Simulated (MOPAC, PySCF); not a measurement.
CH₄OS₂, SMILES `C(O)SS`, neutral singlet in the gas phase. 

Z-matrix (Å, degrees):
```
C
O 1 1.3898
H 2 0.9647 1 108.41
H 1 1.0898 2 107.83 3 -179.32
H 1 1.0923 4 109.26 2 122.15
S 1 1.8231 4 104.59 5 115.36
S 6 2.0501 1 100.60 4 179.61
H 7 1.3444 6 99.30 1 87.14
```
Charge 0, spin multiplicity 1.

All levels are single points at this geometry (CAM-B3LYP-D3(BJ)/def2-TZVP); Pople sets use spherical d functions. Orbital energies aren't observables, and empty levels follow the basis.

| level | HOMO (eV) | LUMO (eV) | gap (eV) | dipole (D) | vertical IE, Delta-SCF (eV) |
|---|---|---|---|---|---|
| CAM-B3LYP-D3(BJ)/def2-TZVP in PySCF | -8.60 | 0.31 | 8.91 | 2.08 | 9.55 |
| SVWN5/6-31G* in PySCF | -5.96 | -1.95 | 4.01 | 2.37 | – |
| HF/6-31G* in PySCF | -10.23 | 3.00 | 13.23 | 2.44 | 8.75 |
| HF/STO-3G in PySCF | -7.26 | 9.15 | 16.41 | 1.86 | – |
| AM1 in MOPAC | -9.69 | -2.01 | 7.68 | 2.64 | – |
| PM6 in MOPAC | -9.61 | -1.47 | 8.14 | 2.35 | – |
